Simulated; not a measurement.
Here is a job for the program.
Input:
```yaml
crystal:
  periodic: [false, false, false]
  atoms:
    - {symbol: N, position_ang: [-1.08420812, 0.03469576, -0.00352205]}
    - {symbol: C, position_ang: [0.16954069, -0.37867263, 0.00597592]}
    - {symbol: O, position_ang: [1.21907875, 0.20488536, 0.00041512]}
    - {symbol: H, position_ang: [-1.34378385, 1.02225370, -0.01859874]}
    - {symbol: H, position_ang: [-1.83663339, -0.63217112, 0.00407662]}
basis:
  gaussian:
    orbitals: 6-31G*
magnetization: {spin_polarized: true, initial_magnetization: 1}
correlation: {method: ccsd_t}
```

Task: What does this run give for the T1 diagnostic, coupled-cluster correlation energy (without the perturbative part), number of basis functions?

Result: 
```json
{
  "T1 diagnostic": "0.020",
  "coupled-cluster correlation energy (without the perturbative part)": "-0.4608 Eh",
  "number_of_basis_functions": "49"
}
```
